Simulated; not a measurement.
Values are calculated unless marked as measured or tabulated.
Neutral neptunium, configuration [Hg] 5f4 6p5.75 6d1 7s2 7p0.25 (fractional occupations, a model configuration).

Level of theory: Dirac Kohn-Sham, PBE, spin-unpolarised, spherical densities, finite nucleus; open shells fill j = l - 1/2 first; Fermi nuclear charge, rms radius 5.7436 fm (a radial shooting solver on a logarithmic mesh with Libxc functionals).

Energy parts (hartree):
total: -28859.9053
kinetic: 35497.2393
electron-nucleus: -74614.3771
Hartree: 10745.2765
exchange-correlation: -488.0440

Orbitals (lengths in bohr, moments of r in powers of bohr):
| orbital | occ. | eigenvalue (hartree) | <r> |
|---|---|---|---|
| 1s1/2 | 2 | -4363.453 | 0.01344 |
| 2s1/2 | 2 | -818.3863 | 0.05562 |
| 2p1/2 | 2 | -790.3088 | 0.04494 |
| 2p3/2 | 4 | -641.8928 | 0.05531 |
| 3s1/2 | 2 | -207.3672 | 0.1448 |
| 3p1/2 | 2 | -194.3956 | 0.1359 |
| 3p3/2 | 4 | -160.1039 | 0.1546 |
| 3d3/2 | 4 | -139.3135 | 0.1332 |
| 3d5/2 | 6 | -132.3950 | 0.1387 |
| 4s1/2 | 2 | -53.21870 | 0.3146 |
| 4p1/2 | 2 | -47.31525 | 0.3126 |
| 4p3/2 | 4 | -38.32649 | 0.3493 |
| 4d3/2 | 4 | -28.86181 | 0.3456 |
| 4d5/2 | 6 | -27.21338 | 0.3566 |
| 4f5/2 | 6 | -14.77005 | 0.3448 |
| 4f7/2 | 8 | -14.33645 | 0.3502 |
| 5s1/2 | 2 | -11.91726 | 0.6539 |
| 5p1/2 | 2 | -9.60085 | 0.6792 |
| 5p3/2 | 4 | -7.44702 | 0.7583 |
| 5d3/2 | 4 | -4.03834 | 0.8469 |
| 5d5/2 | 6 | -3.71781 | 0.8748 |
| 6s1/2 | 2 | -1.84657 | 1.440 |
| 6p1/2 | 2 | -1.17188 | 1.608 |
| 6p3/2 | 3.75 | -0.81891 | 1.850 |
| 5f5/2 | 4 | -0.19529 | 1.388 |
| 7s1/2 | 2 | -0.16900 | 3.948 |
| 5f7/2 | 0 | -0.15987 | 1.436 |
| 6d3/2 | 1 | -0.11136 | 3.035 |
| 6d5/2 | 0 | -0.09126 | 3.252 |
| 7p1/2 | 0.25 | -0.06590 | 5.226 |
| 7p3/2 | 0 | -0.04267 | 6.200 |

The highest occupied level is 7p1/2 at -1.793 eV. The configuration is held as typed, so some empty levels lie below it. The electron density at the nucleus is 6.755e+06 e/bohr^3. The density falls to 0.001 e/bohr^3 at r = 5.38 bohr.

Run on one thread of a shared host, so times are rough (Arm Neoverse V2): 0.22 s of CPU time, 0.22 s wall, 15 iterations on 2440 mesh points.
